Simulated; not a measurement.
Al4+, configuration 1s1 2s2 2p6 (not the ground configuration).

Calculated with a radial shooting solver on a logarithmic mesh with Libxc functionals: scalar-relativistic Kohn-Sham, exchange-only LDA, spin-polarised, spherical densities, point nucleus; open shells are filled with parallel spins first.

Energy parts (eV):
| part | energy |
|---|---|
| total | -4906.050 |
| kinetic | 4921.040 |
| electron-nucleus | -11546.194 |
| Hartree | 2074.628 |
| exchange | -355.524 |

Orbitals (lengths in bohr, moments of r in powers of bohr; r(90%) holds 90 % of the orbital's charge):
[
 {"orbital": "1s up", "occ.": "1", "eigenvalue (eV)": "-1707.369", "r(90%)": "0.209", "<r^2>": "0.01845"},
 {"orbital": "1s down", "occ.": "0", "eigenvalue (eV)": "-1641.625", "r(90%)": "0.213", "<r^2>": "0.01916"},
 {"orbital": "2s up", "occ.": "1", "eigenvalue (eV)": "-183.1589", "r(90%)": "0.916", "<r^2>": "0.4043"},
 {"orbital": "2s down", "occ.": "1", "eigenvalue (eV)": "-179.5584", "r(90%)": "0.929", "<r^2>": "0.4166"},
 {"orbital": "2p up", "occ.": "3", "eigenvalue (eV)": "-147.9968", "r(90%)": "0.888", "<r^2>": "0.3529"},
 {"orbital": "2p down", "occ.": "3", "eigenvalue (eV)": "-145.2847", "r(90%)": "0.903", "<r^2>": "0.3647"}
]

The highest occupied level is 2p down at -145.28 eV. The configuration is held as typed, so some empty levels lie below it. Summed over all electrons, <r^2> = 2.992 bohr^2, which gives a Langevin (diamagnetic) susceptibility term of -2.37 x 10^-6 cm^3/mol. Spin moment in Bohr magnetons: 1.

Timing: the run behind this took 0.06 s of wall time on one thread (processor not recorded).
